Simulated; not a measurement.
The multiplicity was assumed; other spin states weren't computed.

B3LYP has the VWN-RPA correlation part, as in Gaussian. 

Cartesian coordinates (Å):
```xyz
42

Ni    -0.0053    -0.0224     0.5495
C     -0.0007     2.7881    -0.9437
C      1.2766     2.7190    -0.1051
N      1.5588     1.3649     0.4342
C      2.6202     0.6413    -0.2940
C      2.7939    -0.7363     0.3311
N      1.5045    -1.4665     0.3162
C      1.3073    -2.2947    -0.8927
C      0.0155    -3.1066    -0.8500
C     -1.2806    -2.3035    -0.9185
N     -1.5052    -1.4735     0.2842
C     -2.7973    -0.7481     0.2717
C     -2.6140     0.6322    -0.3447
N     -1.5726     1.3569     0.4110
C     -1.2845     2.7147    -0.1155
H      0.0036     1.9995    -1.7293
H      0.0002     3.7533    -1.4915
H      1.1856     3.4198     0.7501
H      2.1450     3.0706    -0.7031
H      1.8506     1.4372     1.4207
H      3.5863     1.1944    -0.2731
H      2.3218     0.5618    -1.3616
H      3.5924    -1.3061    -0.1921
H      3.0982    -0.6205     1.3896
H      1.4798    -2.0805     1.1425
H      2.1728    -2.9830    -1.0290
H      1.3019    -1.6206    -1.7763
H      0.0088    -3.7542     0.0567
H      0.0264    -3.8086    -1.7081
H     -1.2633    -1.6315    -1.8036
H     -2.1388    -2.9979    -1.0693
H     -1.4941    -2.0847     1.1129
H     -3.5815    -1.3188    -0.2714
H     -3.1265    -0.6367     1.3232
H     -2.2903     0.5573    -1.4052
H     -3.5821     1.1823    -0.3447
H     -1.8876     1.4238     1.3906
H     -2.1481     3.0724    -0.7170
H     -1.1990     3.4081     0.7463
C     -0.0238    -0.0933     2.5633
O      1.1380    -0.0918     2.9345
O     -1.1926    -0.1183     2.9112
```
Charge +1, spin multiplicity 2.

Predict the total energy, highest occupied spin orbital and charge on the central atom (Mulliken) from the program with B3LYP-D3(BJ)/def2-SVP // PBE-D3(BJ)/def2-SVP.


| Property | Result |
|---|---|
| total energy | -2310.6616 Ha |
| highest occupied spin orbital | -8.79 eV |
| charge on the central atom (Mulliken) | 0.33 e |
